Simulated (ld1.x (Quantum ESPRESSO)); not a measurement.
Results of a calculation; reference values are marked as such.
## Pseudopotentials across the periodic table

Generated with ld1.x 7.5 (TM, RRKJ, ultrasoft, PAW), atompaw 4.2 or ONCVPSP 4.0.1. The cutoff is in Ry: for ld1.x and atompaw files where the sum of valence levels is converged to 10 mRy in a Bessel basis, for ONCV files where the hardest occupied wave has 1 mHa per electron of residual kinetic energy. The error is the largest all-electron minus pseudo excitation energy over each file’s own four to seven test configurations (ionisations up to +4, promotions, holes and added fractions of an electron), all of which were solved. The labels leave out finer settings (local radius, basis sizes, second energies), which also bear on the numbers. Spin-polarised tests are not counted. The rows are a selection from randomly drawn settings: files with unsolved tests, undetermined cutoffs or missed reference levels are left out.

```tsv
element	potential	cutoff (Ry)	largest error (meV)	bound ghosts
F	TM semilocal, PBEsol, scalar-relativistic, rc 0.60/1.70 (sp), local p, core correction no, reference 2s2 2p5	180	+4333	none
Ne	ultrasoft, BP86, scalar-relativistic, rc 0.60/1.45 (sp), local smoothed, core correction no, reference 2s2 2p6	90	+1335	none
Ar	RRKJ, PBEsol, non-relativistic, rc 1.10/1.30/1.25 (spd), local smoothed, core correction no, reference 3s2 3p6	70	+319	none
Mn	TM, LDA (PZ), scalar-relativistic, rc 2.65/3.30/2.00 (spd), local smoothed, core correction yes, reference 3d5 4s2 4p0	70	-296	none
Ni	TM semilocal, PBE, scalar-relativistic, rc 1.25/1.25/1.05 (spd), local p, core correction no, reference 3s2 3p6 3d8 4s0 4p0	200	+3638	none
Tc	TM, PBE, scalar-relativistic, rc 2.00/1.65/1.65/1.80 (spdf), local s, core correction yes, reference 4p6 4d6 5s1 5p0	50	-664	none
Ir	RRKJ, PBE, scalar-relativistic, rc 2.10/3.85/1.65 (spd), local s, core correction no, reference 5d7 6s2 6p0	40	+28	none
Tl	TM, LDA (PZ), fully relativistic, rc 1.65/2.50 (sp), local s, core correction yes, reference 6s2 6p0.5	40	-307	none
Ra	TM, PBE, scalar-relativistic, rc 3.90/4.15/4.20 (spd), local s, core correction yes, reference 6d0 7s1.5 7p0	6	-35	none
```

Q: Fill in the row for Mn: TM, PBEsol, scalar-relativistic, rc 2.05/2.20/1.75/2.40 (spdf), local s, core correction yes, reference 3d5 4s0 4p0.

A: cutoff 80 Ry, largest error -454 meV, bound ghosts: none.

Timing: 10 timed runs behind this needed 0.77 to 3 s of wall time each (median 1.9 s), on one thread (processor not recorded).
